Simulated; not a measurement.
Compare A (`F[Si]1([SiH3])CC1`) with its isomer B (`FC1([SiH3])C[SiH2]1`).

Computed with an electronic-structure code on PBE0-D4/def2-TZVP structures; ΔE is electronic, products minus reactants. CBS: MP2 limit from def2 TZ/QZ plus the TZ coupled-cluster correction, frozen cores. Functionals use def2-TZVPP.

Question: Which is lower in electronic energy at CCSD(T)/CBS, and by how much? (Best estimate.)

Answer: the program gave: A, by 234.4 kJ/mol.

Question: Give E(B) − E(A) in kJ/mol with HF/def2-TZVPP, LDA (SPW92), CCSD(T)/def2-TZVPP, ωB97M-V, PBE0-D4, BLYP-D4, CCSD/def2-TZVPP. (Best estimate.)

Answer: Computed: HF/def2-TZVPP 238.3, LDA (SPW92) 220.2, CCSD(T)/def2-TZVPP 233.0, ωB97M-V 225.2, PBE0-D4 232.5, BLYP-D4 220.9, CCSD/def2-TZVPP 235.6. None reverses the order clearly.

Question: Does the order hold for the free energy at 298.15 K (harmonic terms from PBE0-D4)? (Estimate.)

Answer: Computed: Yes: G(B) − G(A) = +223.5 kJ/mol.

Largest T1 diagnostic: 0.013.

From r2SCAN to r2SCAN0 (25 % exact exchange), in def2-TZVPP and without D4, E(B) − E(A) moves by +4.3 kJ/mol. The D4 term adds −3.4 kJ/mol with B3LYP and −1.6 kJ/mol with PBE0; it sums over pairs of atoms, weighted by their polarisabilities, and B3LYP, whose exchange is more repulsive, gets the larger term.

B3LYP here is the variant with VWN-RPA as its local correlation; programs differ in this.

Wall-clock times of runs on species here (12 atoms): BLYP-D4/def2-TZVPP single point (2 runs), 2.4 to 3.1 s each; B97M-V/def2-TZVPP single point (2 runs), 12 to 13 s each; PBE0-D4/def2-TZVP relaxation (2 runs), 36 to 42 s each; CCSD(T)/def2-TZVPP single point (2 runs), 3.1 to 4 min each. They ran on 4 threads of Arm Neoverse V1 or Arm Neoverse V2. The hosts were shared, and the program was a development build.
